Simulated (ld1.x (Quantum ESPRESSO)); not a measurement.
**BP86 ultrasoft dataset for Cl, non-relativistic all-electron reference.**

ld1.x (Quantum ESPRESSO) 7.5 was run on this input:

```
&input
   title='Cl', zed=17., rel=0, dft='BP', iswitch=3,
   config='[Ne] 3s2 3p5',
   nld=2, rlderiv=1.50, eminld=-4.0, emaxld=5.0, deld=0.02
 /
 &inputp
   pseudotype=3, tm=.true., lloc=-2, rcloc=0.75,
   nlcc=.true., rcore=0.60,
   file_pseudopw='Cl.UPF', file_wfcaegen='ae.wfc', file_wfcncgen='nc.wfc', file_beta='beta', file_chi='chi', file_wfcusgen='us.wfc'
 /
4
3S  1  0   2.00   0.00  0.80  1.00  0.0
3S  1  0   0.00  -1.20  0.80  1.00  0.0
3P  2  1   5.00   0.00  1.20  1.35  0.0
3P  2  1   0.00  -0.25  1.20  1.35  0.0
 &test
   configts(1)='3s2 3p5'
 /
```

Command:

```bash
ld1.x < Cl.in > Cl.out
```

The program printed (shortened: banner, matrices, multipoles, cross overlaps and the repeated all-electron block are left out):

```
[... start of the log left out ...]
      Wfc-us  3P rcutus= 1.339  Estimated cut-off energy=    41.29 Ry

      Wfc   3P  rcut= 1.211  Using Troullier-Martins method
      Wfc-us  3P rcutus= 1.339  Estimated cut-off energy=    41.90 Ry

       Warning: n=1, l=0 expected 0 nodes, found 1
       Setting wfc to zero for this iteration
       (This warning will only be printed once per wavefunction)

       Zero norm: self consistency problem; state:  1 (l=  0, j=0.0)

     ------------------- End of pseudopotential generation -------------------

     Computing logarithmic derivative in   1.50766
       Zero norm: self consistency problem; state:  1 (l=  0, j=0.0)
       Zero norm: self consistency problem; state:  1 (l=  0, j=0.0)
       Zero norm: self consistency problem; state:  1 (l=  0, j=0.0)

       Warning: n=2, l=1 expected 0 nodes, found 1
       Setting wfc to zero for this iteration
       (This warning will only be printed once per wavefunction)

       Zero norm: self consistency problem; state:  2 (l=  1, j=0.0)
       Zero norm: self consistency problem; state:  1 (l=  0, j=0.0)
       Zero norm: self consistency problem; state:  1 (l=  0, j=0.0)
       Zero norm: self consistency problem; state:  1 (l=  0, j=0.0)
       Zero norm: self consistency problem; state:  1 (l=  0, j=0.0)
       Zero norm: self consistency problem; state:  2 (l=  1, j=0.0)
       Zero norm: self consistency problem; state:  1 (l=  0, j=0.0)

 %%%%%%%%%%%%%%%%%%%%%%%%%%%%%%%%%%%%%%%%%%%%%%%%%%%%%%%%%%%%%%%%%%%%%%%%%%%%%%
     Error in routine chargeps (1):
     negative rho
 %%%%%%%%%%%%%%%%%%%%%%%%%%%%%%%%%%%%%%%%%%%%%%%%%%%%%%%%%%%%%%%%%%%%%%%%%%%%%%

     stopping ...
```

The run stopped because the pseudo-density turned negative during the self-consistent test, most likely because a state had been found with a wrong node count and its wave set to zero before.

The run took about 0.29 s on one core of a shared server CPU.
